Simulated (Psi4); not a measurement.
C2H2N3, charge -1, singlet, at a GFN2-xTB geometry (a state made from the parent by changing its charge) (a gas-phase anion, which may not be bound at this level); M06-2X/6-311++G** (Psi4).

Input for Psi4:
```
memory 2 GB

molecule {
-1 1
  C     1.03122527    0.26943619   -0.15666116
  N     0.07689921    1.17287628    0.12394473
  C    -0.98983936    0.36178684    0.22336621
  N    -0.72726811   -0.91718413    0.02493251
  N     0.60301301   -0.97797007   -0.22520459
  H     2.06709405    0.54175000   -0.31383194
  H    -1.98391828    0.72685719    0.44789311
}

set basis 6-311++g**
set s_tolerance 1e-4
set s_orthogonalization canonical

energy('m06-2x')
print_variables()
```

### Question
Predict the main parts of the log of this Psi4 run.

### Answer

```
   => Loading Basis Set <=

    Name: 6-311++G**
    Role: ORBITAL
    Keyword: BASIS

         ---------------------------------------------------------
                                   SCF
               by Justin Turney, Rob Parrish, Andy Simmonett
                          and Daniel G. A. Smith
                              RKS Reference
         ---------------------------------------------------------

  ==> Geometry <==

    Molecular point group: c1
    Full point group: C1

    Geometry (in Angstrom), charge = -1, multiplicity = 1:

       Center              X                  Y                   Z               Mass
    ------------   -----------------  -----------------  -----------------  -----------------
         C            1.032440567973     0.287972067906    -0.154702365760    12.000000000000
         N            0.078114507973     1.191412157906     0.125903524240    14.003074004430
         C           -0.988624062027     0.380322717906     0.225325004240    12.000000000000
         N           -0.726052812027    -0.898648252094     0.026891304240    14.003074004430
         N            0.604228307973    -0.959434192094    -0.223245795760    14.003074004430
         H            2.068309347973     0.560285877906    -0.311873145760     1.007825032230
         H           -1.982702982027     0.745393067906     0.449851904240     1.007825032230

  Running in c1 symmetry.

  Rotational constants: A =      0.35975  B =      0.34884  C =      0.17711 [cm^-1]
  Rotational constants: A =  10785.02697  B =  10458.08832  C =   5309.52090 [MHz]
  Nuclear repulsion =  156.495235864387411

  Charge       = -1
  Multiplicity = 1
  Electrons    = 36
  Nalpha       = 18
  Nbeta        = 18

  ==> Algorithm <==

  SCF Algorithm Type is DF.
  DIIS enabled.
  MOM disabled.
  Fractional occupation disabled.
  Guess Type is SAD.
  Energy threshold   = 1.00e-06
  Density threshold  = 1.00e-06
  Integral threshold = 1.00e-12

  ==> Primary Basis <==

  Basis Set: 6-311++G**
    Blend: 6-311++G**
    Number of shells: 60
    Number of basis functions: 124
    Number of Cartesian functions: 129
    Spherical Harmonics?: true
    Max angular momentum: 2

  ==> DFT Potential <==

   => LibXC <=

    Version 7.1.2
    S. Lehtola, C. Steigemann, M. J. T. Oliveira, and M. A. L. Marques,  SoftwareX 7, 1–5 (2018) (10.1016/j.softx.2017.11.002)

   => Composite Functional: M06-2X <=

    Hybrid M06-2X Meta-GGA XC Functional  (10.1007/s00214-007-0310-x)
[...]
   @DF-RKS iter   4:  -241.66526726643917   -1.67168e-03   3.12540e-04 DIIS/ADIIS
   @DF-RKS iter   5:  -241.66586412159134   -5.96855e-04   7.84911e-05 DIIS
   @DF-RKS iter   6:  -241.66589672347760   -3.26019e-05   4.57533e-05 DIIS
   @DF-RKS iter   7:  -241.66591062673979   -1.39033e-05   6.78329e-06 DIIS
   @DF-RKS iter   8:  -241.66591119429916   -5.67559e-07   1.28864e-06 DIIS
   @DF-RKS iter   9:  -241.66591122542417   -3.11250e-08   2.57170e-07 DIIS
  Energy and wave function converged.

  ==> Post-Iterations <==

   Electrons on quadrature grid:
      Ntotal   =   35.9999890912 ; deviation = -1.091e-05

    Orbital Energies [Eh]
    ---------------------

    Doubly Occupied:

[...]
    Virtual:

[...]
    Final Occupation by Irrep:
              A
    DOCC [    18 ]
    NA   [    18 ]
    NB   [    18 ]

  @DF-RKS Final Energy:  -241.66591122542417

   => Energetics <=

    Nuclear Repulsion Energy =            156.4952358643874106
    One-Electron Energy =                -644.5928599428667667
    Two-Electron Energy =                 262.1231899823748677
    DFT Exchange-Correlation Energy =     -15.6914771293196651
    Empirical Dispersion Energy =           0.0000000000000000
    VV10 Nonlocal Energy =                  0.0000000000000000
    Total Energy =                       -241.6659112254241677

Computation Completed

Properties will be evaluated at   0.000000,   0.000000,   0.000000 [a0]

Properties computed using the SCF density matrix

 Multipole Moments:

 ------------------------------------------------------------------------------------
     Multipole            Electronic (a.u.)      Nuclear  (a.u.)        Total (a.u.)
 ------------------------------------------------------------------------------------

 L = 1.  Multiply by 2.5417464519 to convert [e a0] to [Debye]
 Dipole X            :         -0.0428557            0.0803803            0.0375246
 Dipole Y            :         -0.6536408            1.2259705            0.5723297
 Dipole Z            :         -0.0690741            0.1295555            0.0604814
 Magnitude           :                                                    0.5767386

 ------------------------------------------------------------------------------------

  Variable Map:
  ----------------------------------------------------------------------------
[...]
  Array Variable Map:
  ----------------------------------------------------------------------------
[...]
[...]
```
